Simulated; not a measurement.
All-electron atom: Th in [Rn] 5f1 6d2 7s1 (not the ground configuration).

Calculated with a radial shooting solver on a logarithmic mesh with Libxc functionals: scalar-relativistic Kohn-Sham, PBE, spin-unpolarised, spherical densities, finite nucleus; Fermi nuclear charge, rms radius 5.7848 fm.

Energy parts (hartree):
part                       energy
total                 -26433.3931
kinetic                30776.6033
electron-nucleus      -66645.3352
Hartree                 9888.8427
exchange-correlation    -453.5039

Orbitals (lengths in bohr, moments of r in powers of bohr):
orbital,occ.,eigenvalue (hartree),<r^2>,<r>
1s,2,-4038.950,0.0002786,0.01410
2s,2,-748.9104,0.004174,0.05924
2p,6,-627.1635,0.003689,0.05487
3s,2,-187.5698,0.02673,0.1528
3p,6,-153.5544,0.02843,0.1565
3d,10,-122.9304,0.02364,0.1422
4s,2,-47.01736,0.1242,0.3318
4p,6,-35.88897,0.1442,0.3565
4d,10,-24.31236,0.1581,0.3707
4f,14,-11.91725,0.1610,0.3702
5s,2,-10.20882,0.5443,0.6979
5p,6,-6.82096,0.6925,0.7857
5d,10,-3.16682,0.9871,0.9320
6s,2,-1.55977,2.698,1.554
6p,6,-0.76059,4.158,1.921
7s,1,-0.13824,21.13,4.319
6d,2,-0.07129,15.36,3.561
5f,1,-0.02028,4.883,1.867

The highest occupied level is 5f at -0.552 eV. The electron density at the nucleus is 5.728e+06 e/bohr^3 (large components only).

The run behind this needed 0.18 s of wall time on one thread (processor not recorded).
